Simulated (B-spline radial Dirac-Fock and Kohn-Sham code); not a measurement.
## 5d5/2 photoionisation of Lr³⁺ near threshold

System: Lr³⁺, configuration [Rn] 5f14. The computed 5d5/2 threshold is 194.4 eV; without correlation, outer thresholds are uncertain by 1 to 2 eV.

Method: a relativistic central-field model (Hartree-Slater potential of the initial state, Latter tail, multipole expansion of the photon field, Dirac-Fock thresholds). Computed with a radial atomic solver. Interchannel coupling and autoionising resonances are not included, so magnitudes near threshold are approximate.

```csv
kinetic energy (eV),σ (Mb),β
1.5,1.10,-0.11
2.3,1.09,0.03
3.7,1.07,0.20
5.7,1.04,0.42
9.0,0.986,0.69
14.0,0.905,1.01
21.9,0.772,1.33
34.2,0.596,1.58
53.5,0.407,1.58
83.7,0.254,0.99
130.9,0.174,-0.21
204.6,0.160,-0.71
319.9,0.166,-0.25
```

The cross section has a minimum of 0.16 Mb near 205 eV kinetic energy, a Cooper minimum, where a dipole matrix element changes sign; it needs a radial node in the bound orbital. It is largest at the lowest energy, 1.10 Mb. β ranges from -0.71 (at 204.6 eV) to 1.63.
